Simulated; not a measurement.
Reactions of CH2F2NP (`FC(F)=NP`).

Isolated molecules relaxed with PBE0-D4/def2-TZVP; ΔE leaves out vibrations. CCSD(T)/CBS is the MP2 limit (def2-TZVPP, def2-QZVPP) plus CCSD(T) − MP2 in def2-TZVPP, frozen cores. This one scheme is used for every species. DFT in def2-TZVPP. For As outer-core shells are correlated without core-valence functions, which leaves a few kJ/mol of doubt a bond. Scalar relativity is left out up to krypton. One conformer a species, not always the lowest.

```
                                                     reaction  ωB97X-V (kcal/mol)  CCSD(T)/CBS(def2) (kcal/mol)
        `FC(F)=NP` + `CCO[SiH2]C` → `CCO[SiH2]P` + `CN=C(F)F`                 6.0                           5.9
      `FC(F)=NP` + `O=C=N[SiH3]` → `O=C=NP` + `FC(F)=N[SiH3]`                 5.3                           5.4
                       `FC(F)=NP` + CH₃SH → `CSP` + `N=C(F)F`                -7.5                          -8.7
         `FC(F)=NP` + `[NH2][ZnH]` → `P[NH][ZnH]` + `N=C(F)F`                -2.7                          -2.9
       `FC(F)=NP` + disiloxane → `[SiH3]OP` + `FC(F)=N[SiH3]`                 9.5                          10.0
                      `FC(F)=NP` + `OCS` → `OCSP` + `N=C(F)F`                -9.5                         -10.8
              `FC(F)=NP` + `O[AsH2]` → `PO[AsH2]` + `N=C(F)F`                -2.3                          -2.7
`FC(F)=NP` + `C[SiH2]S[SiH3]` → `C[SiH2]SP` + `FC(F)=N[SiH3]`                -4.4                          -5.1
            `FC(F)=NP` + `N[SiH2]F` → `F[SiH2]NP` + `N=C(F)F`                -0.6                          -0.9
      `FC(F)=NP` + `CB(N)[SiH3]` → `CB(N)P` + `FC(F)=N[SiH3]`               -24.0                         -25.0
```

Largest T1 diagnostic: 0.017, for `O=C=NP`.

Wall times of runs on species here (5 to 15 atoms): PBE0-D4/def2-TZVPP single point (24 runs), 0.35 to 7 s each on 2 to 4 threads, plus one NVIDIA H100 GPU for one of the runs; PBE0-D4/def2-TZVP vibrational analysis (22 runs), 7.5 s to 4.5 min each on 2 to 4 threads. They ran on various AMD EPYC, Arm Neoverse and Intel Xeon processors (where recorded). Some hosts and some GPUs were shared, so the times are rough. The program was a development build.
